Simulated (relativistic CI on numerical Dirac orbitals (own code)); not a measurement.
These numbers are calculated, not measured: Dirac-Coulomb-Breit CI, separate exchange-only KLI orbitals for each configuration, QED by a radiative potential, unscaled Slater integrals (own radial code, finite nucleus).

CI space (outside the closed core [Kr]): 4d10.4f14.5s, 4d10.4f14.5p, 4d10.4f14.5d, 4d10.4f13.5s2, 4d10.4f14.5f, 4d10.4f13.5s.5p, 4d10.4f14.5g, 4d10.4f13.5s.5d, 4d10.4f14.6s, 4d9.4f14.5s2, 4d10.4f14.6p, 4d10.4f13.5s.5f, 4d10.4f14.6d, 4d10.4f13.5s.6s, 4d9.4f14.5s.5p, 4d10.4f14.6f, 4d10.4f14.7s, 4d10.4f13.5s.6p. Double excitations out of closed p, d and f shells are left out; levels of such configurations are missing from the list, as are those of other unlisted configurations, and high levels can miss mixing partners.

At this charge energies of transitions that change n are usually good to better than 1 %, and those within a shell (Δn = 0) to a few per cent.

Outline of the computed level scheme of Cm XXXVI. Lowest level of each configuration: 4d10.4f14.5s 2S_1/2 at 0.000 eV; 4d10.4f14.5p 2P°_1/2 at 76.964 eV; 4d10.4f13.5s2 2F°_7/2 at 201.400 eV; 4d10.4f13.5s.5p 4D_7/2 at 268.783 eV; 4d10.4f14.5d 2D_3/2 at 294.528 eV; 4d10.4f14.5f 2F°_5/2 at 457.574 eV; 4d10.4f13.5s.5d 4P°_5/2 at 490.155 eV.

Some strong electric-dipole decays among the lowest 45 levels: 4d10.4f13.5s.5d 4H°_11/2 → 4d10.4f13.5s.5p 2G_9/2 (1.2e+12 s⁻¹); 4d10.4f14.5d 2D_3/2 → 4d10.4f14.5p 2P°_1/2 (1.1e+12 s⁻¹); 4d10.4f13.5s.5d 2P°_3/2 → 4d10.4f13.5s.5p 2D_5/2 (1.1e+12 s⁻¹); 4d10.4f13.5s.5p 2F_5/2 → 4d10.4f13.5s2 2F°_5/2 (1.0e+12 s⁻¹); 4d10.4f13.5s.5p 2F_7/2 → 4d10.4f13.5s2 2F°_7/2 (1.0e+12 s⁻¹); 4d10.4f13.5s.5d 4H°_7/2 → 4d10.4f13.5s.5p 4G_5/2 (1.0e+12 s⁻¹); 4d10.4f13.5s.5p 2G_7/2 → 4d10.4f13.5s2 2F°_5/2 (9.6e+11 s⁻¹); 4d10.4f13.5s.5d 2F°_5/2 → 4d10.4f13.5s.5p 2D_5/2 (9.5e+11 s⁻¹).

LS names give the leading component of a level, which can be under half, so a name can repeat, a term be missing and a line seem to break the LS rules.

Run time: the calculation behind this took 1.4 s (wall time) on one thread of Arm Neoverse V1. The host was shared, so the time is rough.
